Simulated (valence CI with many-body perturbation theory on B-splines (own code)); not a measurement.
Values are calculated unless marked as measured or tabulated.
**Mt76+ in three bases**

Method: configuration interaction combined with many-body perturbation theory (CI+MBPT): five valence electrons over a frozen Dirac-Fock core [Ar] 3d10, a basis of 9 s, 9 p, 8 d, 6 f, 3 g, 1 h functions for each j, with the one-electron correlation potential Σ1 (screened to all orders), the two-electron term Σ2, the three-electron term Σ3, Breit, model QED; selected single and double excitations, second order for the rest, scaled by the run's own slope (own B-spline code, finite nucleus).

No measured spectrum was set against this ion. As an estimate, large intervals hold to a few tenths of a per cent, small ones and those within an open d or f shell to about a per cent. Among the levels kept, up to 720 cm⁻¹ of a level comes from second order outside the variational space, and about a tenth of that is noise between levels of different J, which matters for small intervals.

The reference run has the lowest level (4s^2 4p1/2^2 4p3/2) J=3/2 and an ionisation energy of 6128.65 eV. Its largest variational space holds 20000 state functions.

Levels are named by their leading jj configuration (3d3/2^4 stands for four electrons in 3d with j = 3/2), which in mixed levels can hold well under half, so a name can repeat and another be missing. Letters in brackets count levels of one name in rising energy.

Changed runs:
A. basis 6 s, 6 p, 5 d, 3 f, 1 g
B. basis 5 s, 5 p, 4 d, 2 f

Excitation energies of the reference run in cm⁻¹, and shifts in cm⁻¹:

```
                             Level  Reference      A      B
        (4s^2 4p1/2^2 4d3/2) J=3/2    2311870   +131   +993
        (4s^2 4p1/2^2 4d5/2) J=5/2    3619350   +184  +1176
        (4s^2 4p1/2^2 4f5/2) J=5/2    6086340   +887  +3669
        (4s^2 4p1/2 4p3/2^2) J=3/2    6425230   -246   -830
        (4s^2 4p1/2 4p3/2^2) J=5/2    6498120    -45    -62
        (4s^2 4p1/2^2 4f7/2) J=7/2    6508360  +1073  +4126
        (4s^2 4p1/2 4p3/2^2) J=1/2    6591460    -33   -9.4
        (4s 4p1/2^2 4p3/2^2) J=5/2    8073860   -252   -832
        (4s 4p1/2^2 4p3/2^2) J=1/2    8287230   -100   -185
        (4s 4p1/2^2 4p3/2^2) J=3/2    8299510   -137   -261
(4s^2 4p1/2 4p3/2 4d3/2) J=5/2 [a]    8717080   -137    -61
(4s^2 4p1/2 4p3/2 4d3/2) J=3/2 [a]    8732300   -172   -168
            Ionisation energy (eV)    6128.65  -0.06  -0.21
```

Run times: 3 timed runs behind this took 34 to 67 s of wall time each, on one thread of Arm Neoverse V1. The hosts were shared with other jobs.
